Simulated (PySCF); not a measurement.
Stepwise substitution at one centre (B CH3-SiH3). Gas-phase values, no solvent. Strings in code marks are SMILES.

The numbers are results of PBE-D3(BJ)/def2-TZVP // PBE0-D3(BJ)/def2-TZVP (PySCF), not measurements. Excitations are Tamm–Dancoff values on a coarser integration grid. The basis has no diffuse functions, so Rydberg states are missing or too high.

```
species                                                  dipole moment (D)  HOMO (eV)  T1 excitation (TDA) (eV)  HOMO–LUMO gap (eV)  S1 excitation (TDA) (eV)
-------------------------------------------------------  -----------------  ---------  ------------------------  ------------------  ------------------------
0 of 3 CH3 replaced by SiH3 (`CB(C)C`)                                0.01      -7.10                      5.57                5.94                       [?]
1 of 3 CH3 replaced by SiH3 (`B(C)([SiH3])C`)                         1.41      -6.40                      3.61                 [?]                      4.47
2 of 3 CH3 replaced by SiH3 (`B(C)([SiH3])[SiH3]`)                     [?]        [?]                      2.64                3.11                      3.39
3 of 3 CH3 replaced by SiH3 (`B([SiH3])([SiH3])[SiH3]`)                [?]      -6.84                      2.36                2.80                      3.06
```

What belongs in the gaps?


- 0 of 3 CH3 replaced by SiH3 (`CB(C)C`), S1 excitation (TDA) (eV): 6.11
- 1 of 3 CH3 replaced by SiH3 (`B(C)([SiH3])C`), HOMO–LUMO gap (eV): 4.12
- 2 of 3 CH3 replaced by SiH3 (`B(C)([SiH3])[SiH3]`), dipole moment (D): 1.35
- 2 of 3 CH3 replaced by SiH3 (`B(C)([SiH3])[SiH3]`), HOMO (eV): -6.31
- 3 of 3 CH3 replaced by SiH3 (`B([SiH3])([SiH3])[SiH3]`), dipole moment (D): 0.07
